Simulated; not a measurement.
At2+, configuration [Hg] 6p3. Calculated with a radial shooting solver on a logarithmic mesh with Libxc functionals: scalar-relativistic Kohn-Sham, BLYP, spin-polarised, spherical densities, finite nucleus; open shells are filled with parallel spins first (spin-orbit coupling, left out, can overturn this in heavy ions); Fermi nuclear charge, rms radius 5.5391 fm.

Local quantities along the radius. ELF = 1/(1 + alpha^2) is the electron localisation function; alpha = (tau - tau_W)/tau_unif compares the Pauli kinetic energy density with that of the uniform gas (summed over spins). tau is taken from the large components.

```
   r/bohr * ELF (the largest magnitude, 0.999, reaches the edge; | marks zero)
 0.001253 |                                                      *
 0.001698 |                                                      *
 0.002283 |                                                      *
 0.003095 |                                                      *
 0.004161 |                                                      *
 0.005639 |                                                      *
 0.007581 |                                                     *
  0.01027 |                                                 *
  0.01392 |                                    *
  0.01872 |                    *
  0.02537 |                   *
  0.03411 |                                 *
  0.04623 |                                        *
  0.06266 |                              *
  0.08424 |                  *
   0.1142 |                               *
   0.1535 |                                     *
    0.208 |                 *
   0.2819 |                           *
   0.3791 |                                      *
   0.5137 |                       *
   0.6907 |                     *
   0.9361 |                                    *
    1.258 |                          *
    1.706 |                      *
    2.312 |                                     *
    3.108 |                                    *
    4.212 |            *
    5.663 |*
    7.675 *
```

On this mesh the ELF has minima near r = 0.022, 0.084, 0.24, 0.60, 1.5 bohr, which separate the shells, and maxima near 0.046 (0.74), 0.13 (0.70), 0.38 (0.72), 0.94 (0.67), 2.7 (0.73).

Cost: the calculation behind this needed 0.33 s on one thread of Intel Xeon Platinum 8559C. The host was shared with other jobs, which can slow a run.
